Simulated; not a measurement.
Hs15+, configuration [Rn] 5f7.

Calculated with a radial shooting solver on a logarithmic mesh with Libxc functionals: scalar-relativistic Kohn-Sham, PBEsol, spin-polarised, spherical densities, finite nucleus; open shells are filled with parallel spins first (spin-orbit coupling, left out, can overturn this in heavy ions); Fermi nuclear charge, rms radius 5.97 fm (estimated from 0.836 A^(1/3) + 0.57 fm).

Energy parts (Ry):
part                        energy
total                  -84881.9155
kinetic                109050.8161
electron-nucleus      -221119.7205
Hartree                 28414.2998
exchange-correlation    -1227.3109

Orbitals (lengths in bohr, moments of r in powers of bohr; r(max) is where P^2 peaks):
| orbital | occ. | eigenvalue (Ry) | <r^4> | r(max) |
|---|---|---|---|---|
| 1s down | 1 | -12817.38 | 7.850e-08 | 0.005806 |
| 1s up | 1 | -12817.38 | 7.850e-08 | 0.005806 |
| 2s up | 1 | -2581.900 | 9.804e-06 | 0.03684 |
| 2s down | 1 | -2581.893 | 9.803e-06 | 0.03684 |
| 2p up | 3 | -1995.263 | 0.00001108 | 0.03348 |
| 2p down | 3 | -1995.254 | 0.00001108 | 0.03348 |
| 3s up | 1 | -702.1373 | 0.0003469 | 0.1060 |
| 3s down | 1 | -701.9924 | 0.0003468 | 0.1060 |
| 3p up | 3 | -544.6930 | 0.0004873 | 0.1133 |
| 3p down | 3 | -544.5338 | 0.0004872 | 0.1133 |
| 3d up | 5 | -441.3647 | 0.0003889 | 0.09361 |
| 3d down | 5 | -441.2345 | 0.0003887 | 0.09360 |
| 4s up | 1 | -212.8237 | 0.006515 | 0.2347 |
| 4s down | 1 | -212.7268 | 0.006514 | 0.2347 |
| 4p up | 3 | -161.7054 | 0.01015 | 0.2596 |
| 4p down | 3 | -161.6215 | 0.01014 | 0.2597 |
| 4d up | 5 | -122.3396 | 0.01233 | 0.2621 |
| 4d down | 5 | -122.2441 | 0.01229 | 0.2621 |
| 4f up | 7 | -84.76548 | 0.01145 | 0.2214 |
| 4f down | 7 | -84.62210 | 0.01140 | 0.2215 |
| 5s up | 1 | -69.96382 | 0.09452 | 0.4693 |
| 5s down | 1 | -69.56170 | 0.09386 | 0.4685 |
| 5p up | 3 | -52.87194 | 0.1620 | 0.5314 |
| 5p down | 3 | -52.38886 | 0.1615 | 0.5304 |
| 5d up | 5 | -38.44019 | 0.2623 | 0.5823 |
| 5d down | 5 | -37.93089 | 0.2635 | 0.5812 |
| 6s up | 1 | -27.73991 | 1.230 | 0.9033 |
| 6s down | 1 | -27.39997 | 1.261 | 0.9067 |
| 5f up | 7 | -24.80193 | 0.4981 | 0.6385 |
| 5f down | 0 | -24.31056 | 0.5123 | 0.6379 |
| 6p up | 3 | -22.13653 | 2.216 | 1.046 |
| 6p down | 3 | -21.90376 | 2.279 | 1.051 |

The highest occupied level is 6p down at -298.02 eV. The configuration is held as typed, so some empty levels lie below it. The spin density at the nucleus is -64.9 e/bohr^3 (1s 0.1, 2s -21.3, 3s -117.6, 4s 96.1, 5s -287.1, 6s 264.9). The density falls to 0.001 e/bohr^3 at r = 2.23 bohr. For comparison, the ionisation energy in NIST's Atomic Spectra Database is 351 eV (theoretical). In exact Kohn-Sham theory the highest level is minus the ionisation energy, but local and semilocal functionals leave it too shallow, through self-interaction and a potential that decays too fast; potentials with the right tail come closer.

Time and hardware: the calculation behind this took 0.31 s on one thread (processor not recorded).
